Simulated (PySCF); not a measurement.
An unknown is described by computed data only.

Formula: C4H5F3OS.

| Quantity | Value |
| --- | --- |
| 13C NMR | chemical shifts (computed TMS as zero) by class: 178.7 (1 C), 120.9 (1 C), 30.7 (1 C), 17.2 (1 C) ppm [GIAO KT2/pcSseg-1] |
| UV, strongest line | among the 10 lowest singlet transitions: S2 at 5.34 eV (232 nm, f = 0.088) [TDDFT B3LYP/def2-SVPD] |
| Valence photoelectron | vertical ionisation energy: 10.11 eV [ΔSCF B3LYP/def2-SVPD] |
| Dipole | 3.11 D [B3LYP/def2-SVPD] |
| 1H NMR | chemical shifts (computed TMS as zero) by class: 2.91 (2 H), 1.25 (3 H) ppm [GIAO KT2/pcSseg-1] |
| Rotational structure | rotational constants A, B, C: 2.755, 0.833, 0.760 GHz [PBE0-D3(BJ)/def2-SVP] |

Electronic properties: PySCF, gas phase, density fitting. Levels stand in brackets. One conformer (not necessarily the lowest) at the PBE0-D3(BJ)/def2-SVP geometry, without solvent, vibrations or thermal averaging. Each NMR value is the plain mean over a class of atoms that symmetry, rotation or inversion makes alike.

Problem. Propose a structure and show how it fits.

Solution. Numbering: `[CH3:1][CH2:2][S:3][C:4](=[O:5])[C:6]([F:7])([F:8])[F:9]`. Its formula, C4H5F3OS, gives 1 degree of unsaturation: 0 rings and 1 π bond in the structure found. 4 carbons fall into 4 classes; from least to most shielded: thioester carbonyl carbon [C4] (178.7 ppm), CF3 carbon [C6] (120.9 ppm), sp3 carbon bound to sulfur [C2] (30.7 ppm), methyl carbon [C1] (17.2 ppm). Hydrogen classes from least to most shielded: 2 H on an sp3 carbon bound to sulfur, C2 (2.91 ppm, a mean of values up to 0.8 ppm apart in this geometry), 3 H on a methyl carbon, C1 (1.25 ppm). The first electron is taken from the HOMO, whose largest Löwdin shares are 0.61 on the sulfur bonded to 2 C, 0.12 on the carbonyl oxygen, 0.11 on the thioester carbonyl carbon and 0.07 on the sp3 carbon bound to sulfur. The optimised geometry has point group C1 and is an asymmetric top. Structure: `CCSC(=O)C(F)(F)F`. The assignments are read from this structure; whether some other isomer fits the data as well wasn't checked.

Conformer computed: `[CH3:1][CH2:2][S:3][C:4](=[O:5])[C:6]([F:7])([F:8])[F:9]`: C1–C2–S3–C4 -81°, C2–S3–C4–O5 1°, S3–C4–C6–F7 -169°.

Wall times with 14 atoms in the input: KT2/pcSseg-1 NMR shielding, 26 s; PBE0-D3(BJ)/def2-SVP geometry optimisation, 63 s; TDDFT B3LYP/def2-SVPD, 2.7 min. They ran on one thread (processor not recorded). The times give a sense of scale, and aren't a controlled comparison.
